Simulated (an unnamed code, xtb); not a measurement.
Stretching the O4–H5 bond in H5InO2 (SMILES O.[OH][InH2]) (multiplicity 1 held, fragments rigid). Energies count from the point at 0.961 Å.
Geometry at that point (charge 0, multiplicity 1):
| atom | x (Å) | y (Å) | z (Å) |
|---|---|---|---|
| In | 0.4201 | -0.2189 | -0.1392 |
| H | 0.7427 | -1.6827 | 0.6963 |
| H | 1.3773 | 0.9660 | -0.9266 |
| O | -1.5639 | -0.0458 | -0.7180 |
| H | -2.0730 | -0.8612 | -0.7017 |
| O | -0.7531 | 1.1936 | 1.4167 |
| H | -1.4861 | 0.9747 | 0.7855 |
| H | -0.6080 | 2.1458 | 1.3756 |

R- and RO- levels are restricted; in cc, def2 and unpolarised 6-31G sets they are followed outwards from rest. U- levels take the lowest unrestricted solution at each point, which mixes spins at long bonds. Active spaces are followed from a long bond inwards. Levels need not reach the same state.

Frozen-core correlation. Filled d and f shells under p-block atoms count as core.

Run with the unnamed code with Gaussian orbitals; xtb for the GFN methods. Values without a source in brackets are computed. In def2 rows elements past Kr take small-core potentials, without spin–orbit coupling. The GFN methods have no spin term and hold the electronic entropy of 300 K.

Energies in kcal/mol.

```tsv
R (Å)	GFN2-xTB	R-HF/def2-SVP	U-MP2/def2-SVP	FIC-MRCISD+Q on CASSCF(4,3)/def2-SVP
0.769	32.8	33.5	38.4	37.8
0.865	5.7	5.2	7.7	7.4
0.961	0.0	0.0	0.0	0.0
1.058	4.3	6.8	4.4	4.5
1.154	13.1	19.6	14.8	14.8
1.298	29.4	43.3	34.9	34.3
1.442	46.6	67.6	70.7	53.8
1.682	72.8	104.5	103.8	80.2
1.923	93.9	135.1	114.3	97.3
2.211	112.4	164.3	118.2	108.0
2.596	128.1	193.0	119.3	113.1
3.076	138.7	217.4	119.6	114.6
```

Doubts at one or more of the structures used: a restricted determinant that unrestricted orbitals would lower (R-HF/def2-SVP); a spin-contaminated determinant (U-MP2/def2-SVP); active orbitals that take no part (FIC-MRCISD+Q on CASSCF(4,3)/def2-SVP).
